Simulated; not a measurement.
Someone meant to run PBE/6-31G run with an electronic-structure code on C₆H₁₁O (SMILES [CH]=C(O)C(C)(C)C), doublet, geometry from GFN2-xTB.

Here is a job for the program.
Input:
```yaml
crystal:
  periodic: [false, false, false]
  atoms:
    - {symbol: C, position_ang: [2.03660239, -0.39385090, -0.15904060]}
    - {symbol: C, position_ang: [0.93407914, 0.05402729, 0.35414174]}
    - {symbol: O, position_ang: [0.86205798, 0.72367233, 1.55315465]}
    - {symbol: C, position_ang: [-0.47076416, -0.08062171, -0.27565624]}
    - {symbol: C, position_ang: [-1.01675095, 1.33215004, -0.48504091]}
    - {symbol: C, position_ang: [-1.34522641, -0.85072383, 0.71435691]}
    - {symbol: C, position_ang: [-0.41276935, -0.82173729, -1.60858508]}
    - {symbol: H, position_ang: [2.36315908, -0.91695682, -1.02164713]}
    - {symbol: H, position_ang: [1.74948268, 0.79270706, 1.92183243]}
    - {symbol: H, position_ang: [-1.04656027, 1.86886358, 0.45927667]}
    - {symbol: H, position_ang: [-0.38737928, 1.88387947, -1.18033435]}
    - {symbol: H, position_ang: [-2.02461895, 1.28363159, -0.89292164]}
    - {symbol: H, position_ang: [-1.37807242, -0.33419060, 1.66976274]}
    - {symbol: H, position_ang: [-2.35853223, -0.93537918, 0.32633190]}
    - {symbol: H, position_ang: [-0.94953853, -1.85193311, 0.87233829]}
    - {symbol: H, position_ang: [0.21500217, -0.28969942, -2.31930695]}
    - {symbol: H, position_ang: [-0.01607886, -1.82534155, -1.47553587]}
    - {symbol: H, position_ang: [-1.41435117, -0.90042129, -2.02608818]}
basis:
  gaussian:
  orbitals: 6-31G
hamiltonian:
  xc: pbe
magnetization: {spin_polarized: true, initial_magnetization: 1}
```

The log (banner, timings and long lists left out):

```
Error: YAML parse error: error: line 23 column 11: `gaussian:` is empty; name the basis at `orbitals`, or remove the key
  --> <input>:23:11
   |
21 |     - {symbol: H, position_ang: [-1.41435117, -0.90042129, -2.02608818]}
22 | basis:
23 |   gaussian:
   |           ^ `gaussian:` is empty; name the basis at `orbitals`, or remove the key
24 |   orbitals: 6-31G
25 | hamiltonian:
   |
```

Task: What went wrong, and how is it mended?

Result: The block under gaussian lost its indent. The program stops before any SCF cycle: `Error: YAML parse error: error: line 23 column 11: 'gaussian:' is empty; name the basis at 'orbitals', or remove the key`. Mend: indent orbitals under gaussian.
Input:
```diff
   gaussian:
-  orbitals: 6-31G
+    orbitals: 6-31G
 hamiltonian:
```
The mended run converges to -309.88916 Eh.
